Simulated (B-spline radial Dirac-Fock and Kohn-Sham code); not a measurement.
Magnetic form factor of the 5d shell of Fr¹¹⁺

System: Fr¹¹⁺, configuration [Xe] 4f14 5d8.

Input file task.json (cfg lists n, l and occupation; rrms is the nuclear radius in fm):

```json
{"items": [{
  "Z": 87,
  "q": 11,
  "cfg": [[1, 0, 2], [2, 0, 2], [2, 1, 6], [3, 0, 2], [3, 1, 6], [3, 2, 10], [4, 0, 2], [4, 1, 6], [4, 2, 10], [4, 3, 14], [5, 0, 2], [5, 1, 6], [5, 2, 8]],
  "A": 223,
  "rrms": 5.6951,
  "do": ["scatter"],
  "s": [0.0, 0.1, 0.11, 0.14, 0.16, 0.2, 0.23, 0.28, 0.34, 0.4, 0.48, 0.58, 0.69, 0.83, 0.99, 1.18, 1.41, 1.69, 2.02, 2.42, 2.9, 3.47, 4.15],
  "pz": [0, 0.1, 0.2, 0.3, 0.4, 0.5, 0.6, 0.8, 1.0, 1.2, 1.4, 1.6, 1.8, 2.0, 2.5, 3.0, 4.0, 5.0, 7.0, 10.0, 15.0, 20.0, 30.0, 40.0, 60.0, 100.0],
  "hv_scatter": [1000, 2000, 5000, 8047.8, 17479.3, 30000, 200000, 1000000]
}]}
```

Launch: `python xray_run.py task.json out`

The computed values come from an atomic code on a B-spline grid: relativistic Hartree-Fock (Dirac-Fock) wave functions, averaged over the configuration. ⟨j_K⟩ is the integral of the 5d radial density with the spherical Bessel function j_K(4πsr), s = sin θ/λ.

```tsv
s (Å⁻¹)	⟨j0⟩	⟨j2⟩	⟨j4⟩
0	1.0000	0.0000	0.0000
0.1	0.9251	0.0295	0.0003
0.11	0.9101	0.0353	0.0005
0.14	0.8579	0.0552	0.0012
0.16	0.8181	0.0701	0.0020
0.2	0.7288	0.1022	0.0045
0.23	0.6560	0.1271	0.0075
0.28	0.5297	0.1668	0.0148
0.34	0.3812	0.2064	0.0278
0.4	0.2483	0.2320	0.0447
0.48	0.1090	0.2407	0.0708
0.58	0.0035	0.2150	0.1022
0.69	-0.0381	0.1581	0.1251
0.83	-0.0253	0.0794	0.1285
0.99	0.0131	0.0168	0.1032
1.18	0.0397	-0.0099	0.0583
1.41	0.0367	-0.0025	0.0161
```

Radial moments of the shell: ⟨r²⟩ = 1.050, ⟨r⁴⟩ = 1.607, ⟨r⁶⟩ = 3.354 in powers of bohr.
